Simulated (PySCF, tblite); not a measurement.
Isomers of C6H5S (doublet state), one GFN2-xTB conformer each. Single-point energies are computed at B3LYP/pcH-1 (PySCF, gas phase, no added dispersion term), electronic only. GFN2-xTB treats the open shell by occupation alone, and not every SCF solution was tested for stability.

```json
{"SMILES": "C#C[C@@H]1[CH]C=CS1", "GFN2-xTB relative energy (kcal/mol)": "1.4"}
{"SMILES": "C#C[C]1CC=CS1", "GFN2-xTB relative energy (kcal/mol)": "0.0"}
```

Problem. What does B3LYP/pcH-1 give for the same structures?

Solution. 
```
             SMILES  B3LYP/pcH-1 E (Eh)  B3LYP/pcH-1 (kcal/mol)  GFN2-xTB (kcal/mol)  point group
      C#C[C]1CC=CS1          -629.73486                     0.0                  0.0           Cs
C#C[C@@H]1[CH]C=CS1          -629.72895                     3.7                  1.4           C1
```

Both levels put the same isomer lowest. Neighbours under 5.0 kcal/mol apart (C#C[C]1CC=CS1 and C#C[C@@H]1[CH]C=CS1) can change places with a better method, another conformer or zero-point energy.

Problem. What happens when harmonic zero-point energies from GFN2-xTB frequencies are added?

Solution. 
```
             SMILES  ZPE (kcal/mol)  electronic (kcal/mol)  with ZPE (kcal/mol)
      C#C[C]1CC=CS1            52.0                    0.0                  0.0
C#C[C@@H]1[CH]C=CS1            52.0                    3.7                  3.7
```

The zero-point energies span 0.0 kcal/mol. The order is unchanged.

Wall-clock times with 12 atoms in the input: PySCF (2 runs), 53 to 57 s each. They ran on one thread of Arm Neoverse V1. Each time covers all that its run computed. The hosts were shared, so the times are rough.
